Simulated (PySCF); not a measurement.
## Correlation energy of Ra (radium, neutral)

Starting occupation: [Rn] 7s2. All numbers are calculated (PySCF 2.14, X2C-1e with screened-nucleus spin-orbit coupling, Gaussian nucleus, in dyall-v3z with one added diffuse shell each of s, p, d, f type (34s30p20d14f, 322 functions)). Frozen: [Xe] 4f14; 20 electrons correlated; the 294 highest virtual spinors left out.

MP2 pair energies summed by pair of shells (mhartree):

```json
{"pair": "5d3/2-5d5/2", "energy": "-135.28", "share (%)": "20.1"}
{"pair": "5d5/2-5d5/2", "energy": "-99.29", "share (%)": "14.7"}
{"pair": "5d5/2-6p3/2", "energy": "-60.61", "share (%)": "9.0"}
{"pair": "6p3/2-6p3/2", "energy": "-46.83", "share (%)": "7.0"}
{"pair": "5d3/2-5d3/2", "energy": "-43.49", "share (%)": "6.5"}
{"pair": "6p1/2-6p3/2", "energy": "-41.02", "share (%)": "6.1"}
{"pair": "5d3/2-6p3/2", "energy": "-37.02", "share (%)": "5.5"}
{"pair": "5d5/2-6p1/2", "energy": "-33.58", "share (%)": "5.0"}
{"pair": "5d5/2-6s1/2", "energy": "-27.01", "share (%)": "4.0"}
{"pair": "6p3/2-7s1/2", "energy": "-25.62", "share (%)": "3.8"}
{"pair": "5d3/2-6p1/2", "energy": "-22.72", "share (%)": "3.4"}
{"pair": "6p3/2-6s1/2", "energy": "-19.96", "share (%)": "3.0"}
{"pair": "5d3/2-6s1/2", "energy": "-17.41", "share (%)": "2.6"}
{"pair": "7s1/2-7s1/2", "energy": "-16.12", "share (%)": "2.4"}
{"pair": "6p1/2-6p1/2", "energy": "-10.76", "share (%)": "1.6"}
{"pair": "6p1/2-6s1/2", "energy": "-9.98", "share (%)": "1.5"}
{"pair": "6p1/2-7s1/2", "energy": "-8.91", "share (%)": "1.3"}
{"pair": "5d5/2-7s1/2", "energy": "-6.31", "share (%)": "0.9"}
{"pair": "6s1/2-6s1/2", "energy": "-5.40", "share (%)": "0.8"}
{"pair": "5d3/2-7s1/2", "energy": "-3.94", "share (%)": "0.6"}
{"pair": "6s1/2-7s1/2", "energy": "-1.94", "share (%)": "0.3"}
```

Total MP2 correlation energy: -673.21 mhartree.

The virtual space was cut to 106 spinors, which keep -647.20 of the -673.21 mhartree of MP2 correlation.

```csv
level,correlation energy (mhartree)
CCSD,-592.51
(T),-13.20
CCSD(T),-605.71
```

Diagnostics: T1 = 0.015, largest double amplitude 0.116.

Cost of the coupled-cluster step: 790 s of wall time on 8 threads of Intel(R) Xeon(R) 6975P-C (shared host), for 20 occupied and 106 virtual spinors.

The coupled-cluster values are those of the cut space; adding the MP2 remainder, -26.01 mhartree, estimates the full space.

This basis was not built for core-valence correlation, so the inner-shell part is incomplete.
